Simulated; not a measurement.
Polarisabilities and homonuclear dispersion coefficients (atomic units). Level of theory: scalar-relativistic Kohn-Sham, LDA (Slater exchange, Perdew-Wang correlation), spin-unpolarised, spherical densities, finite nucleus; Fermi nuclear charge, rms radius of each element as measured or else 0.836 A^(1/3) + 0.57 fm (a radial shooting solver on a logarithmic mesh with Libxc functionals). Response by self-consistent Sternheimer equations with the Hartree and adiabatic LDA kernel, the relativistic mass of each level held fixed and spin-orbit coupling left out. For heavy and open-shell atoms this level of theory can miss by tens of per cent. "Uncoupled" leaves out the induced potential. Quadrupole and octupole values are given only where no p, d or f shell is open.

species      configuration  alpha1 (bohr^3)  alpha1, uncoupled  alpha2 (bohr^5)  alpha3 (bohr^7)     C6     C8  recommended alpha1
Tm+          [Xe] 4f13 6s1            54.98              89.60                -                -  421.5      -                   -
Sn2+         [Kr] 4d10 5s2            14.37              27.32            52.74            377.5  80.64   1745                   -
Fm+          [Rn] 5f12 7s1            44.98              75.98                -                -  385.2      -                   -
Rf+      [Rn] 5f14 6d1 7s2            44.13              79.74                -                -  460.5      -                   -
Ac2+              [Rn] 7s1            48.69              71.92             2658             9960  447.9  29690                   -
Pr2+              [Xe] 4f3            17.71              73.33                -                -  70.53      -                   -
Si            [Ne] 3s2 3p2            45.41              66.80                -                -  377.0      -        37.3 +/- 0.7
Sn       [Kr] 4d10 5s2 5p2            63.35              93.76                -                -  688.4      -            53 +/- 6
Ne                    [Ne]            3.057              3.490            9.689            65.38  7.409  114.9    2.6611 +/- 3e-05

Recommended values: Schwerdtfeger and Nagle, table of static dipole polarisabilities (2023 update), measured or computed.

Beside tabulated values, note that spin-unpolarised runs miss the spin-polarisation part of the exchange energy of open shells.

Timing: 9 timed runs behind this took 0.18 to 1.3 s of wall time each (median 0.79 s), on one thread (processor not recorded).
